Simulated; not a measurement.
Charge is removed step by step from the 3d up level of neutral scandium, starting from [Ar] 3d(up 1, down 0) 4s2. Calculated with a radial shooting solver on a logarithmic mesh with Libxc functionals: non-relativistic Kohn-Sham, PBE, spin-polarised, spherical densities, point nucleus. At the starting occupation the eigenvalue is -3.651 eV. Estimate the energy to remove one whole electron from this level, the eigenvalue at the end, and how far E(n) bends from a straight line.

Answer. Delta-SCF 8.730 eV; final eigenvalue -14.411 eV; the deviation from the straight line is -1.350 eV at 0.5 electron removed, the largest on the grid computed. Slater's transition state (half an electron removed) gives 8.580 eV. Integrating minus the eigenvalue over the occupation (Janak's theorem) gives 8.730 eV. The mean slope of the eigenvalue, de/dn, is 10.8 eV per electron.

Time and hardware: 9 timed runs behind this took 0.16 to 0.18 s of wall time each (median 0.18 s), on one thread (processor not recorded).
